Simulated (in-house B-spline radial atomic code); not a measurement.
Ionisation energies along the 46-electron series, configuration [Kr] 4d10, as differences of self-consistent energies. Dirac energy differences include first-order Breit, QED and recoil terms. NIST's values go from ground level to ground level; the uncertainty of those that are theory runs from under 0.1 % in few-electron ions to several per cent in heavy many-electron ones. Computed with a B-spline radial code for spherical atoms: Dirac-Hartree-Fock, average of the configuration, finite nuclei.

```tsv
ion	configuration after	ionisation energy (eV)	IE/(q+1)² (eV)	Breit and QED recoil part (eV)	tabulated value (eV)	tabulated kind	computed minus tabulated (eV)
Hg34+	[Kr] 4d9	1559.6	1.2731	-0.88749	1549	tabulated theory	10.6
Tl35+	[Kr] 4d9	1636.5	1.2628	-0.95527	1625	tabulated theory	11.5
Pb36+	[Kr] 4d9	?	?	?	?	tabulated theory	?
Bi37+	[Kr] 4d9	1795.8	1.2436	-1.1004	1784	tabulated theory	11.8
Po38+	[Kr] 4d9	1878.1	1.2348	-1.1778	1865	tabulated theory	13.1
At39+	[Kr] 4d9	?	?	?	?	tabulated theory	?
Rn40+	[Kr] 4d9	2047.9	1.2183	-1.3429	2033	tabulated theory	14.9
Fr41+	[Kr] 4d9	2135.5	1.2106	-1.4307	2119	tabulated theory	16.5
```

(1) Fill in the row of Pb36+.

(2) Fill in the row of At39+.

Where a p, d or f electron is removed, the computed value is a mean over both j, so part of the spin-orbit splitting enters the gap to the tabulated one, beside averaging over terms, missing correlation and the tabulated value's own uncertainty.

Answers

(1) ionisation energy (eV): 1715.3; IE/(q+1)² (eV): 1.2529; Breit and QED recoil part (eV): -1.0262; tabulated value (eV): 1704; computed minus tabulated (eV): 11.3.

(2) ionisation energy (eV): 1962.1; IE/(q+1)² (eV): 1.2263; Breit and QED recoil part (eV): -1.2587; tabulated value (eV): 1948; computed minus tabulated (eV): 14.1.

Cost: 16 timed runs behind this took 0.56 to 1.1 s of wall time each (median 0.67 s), on one thread (processor not recorded).
